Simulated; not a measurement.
`CC(N)[SiH2]F` + `[NH2][InH][NH2]` → `[CH3][In]([NH2])[NH2]` + `NC[SiH2]F`  (formal exchange of groups at a C–C bond)

Computed with an electronic-structure code on PBE0-D4/def2-TZVP structures; ΔE is electronic, products minus reactants. CBS: MP2 limit from def2 TZ/QZ plus the TZ coupled-cluster correction, frozen cores. DFT in def2-TZVPP. def2 core potentials past Kr. For In outer-core shells are correlated without core-valence functions, which leaves a few kJ/mol of doubt a bond. One conformer a species, not always the lowest.

| level | ΔE (kcal/mol) |
| --- | --- |
| r2SCANh-D4 | -4.1 |
| r2SCAN0-D4 | -4.2 |
| BLYP | -6.1 |
| HF/CBS(def2) | -4.9 |

Problem. What does CCSD(T)/CBS give? (An estimate is asked.)

Solution. Computed: -6.0 kcal/mol. The listed levels differ from it by 1.9, 1.8, -0.1, 1.1 kcal/mol.

Problem. What do rigid-rotor, harmonic-oscillator terms from PBE0-D4/def2-TZVP frequencies (298.15 K, 1 bar) make of the CCSD(T)/CBS value? (An estimate is asked.)

Solution. The calculation gave: ΔZPE = +0.8 kcal/mol, ΔH = -4.6 kcal/mol, ΔS = 35 J/(mol·K), ΔG = -7.1 kcal/mol. Modes under 50 cm⁻¹ make the entropy rough.

Largest T1 diagnostic among the species: 0.015.

Leaving LDA and LC-ωPBE aside and taking each functional with its dispersion term where it has one, the values, not all of them listed here, spread over 4.1 kcal/mol, from B2PLYP to B97M-V. LDA lies +3.2 kcal/mol from PBE without D4. From BLYP to BHLYP (50 % exact exchange), in def2-TZVPP and without D4, ΔE moves by +0.9 kcal/mol. The D4 term adds +1.2 kcal/mol with B3LYP and +0.6 kcal/mol with PBE0; it sums over pairs of atoms, weighted by their polarisabilities, and B3LYP, whose exchange is more repulsive, gets the larger term.

CCSD(T)/CBS has its own doubt, a few kJ/mol and more with outer-core shells, so smaller differences from it don't rank the levels.

B3LYP here is the variant with VWN-RPA as its local correlation; programs differ in this.

Wall times of runs on species here (8 to 13 atoms): LC-wPBE/def2-TZVPP single point (4 runs), 1.4 to 4 s each; PBE0-D4/def2-TZVPP single point (4 runs), 1.4 to 4.2 s each; r2SCANh-D4/def2-TZVPP single point (4 runs), 1.9 to 7.5 s each; B97M-V/def2-TZVPP single point (4 runs), 3.6 to 14 s each; CCSD(T)/def2-TZVPP single point (4 runs), 46 s to 11 min each; PBE0-D4/def2-TZVP vibrational analysis (4 runs), 51 s to 3.9 min each. They ran on 2 to 4 threads of Arm Neoverse V1 or Intel Xeon Platinum 8488C (where recorded). Some hosts were shared with other jobs. The program was a development build.
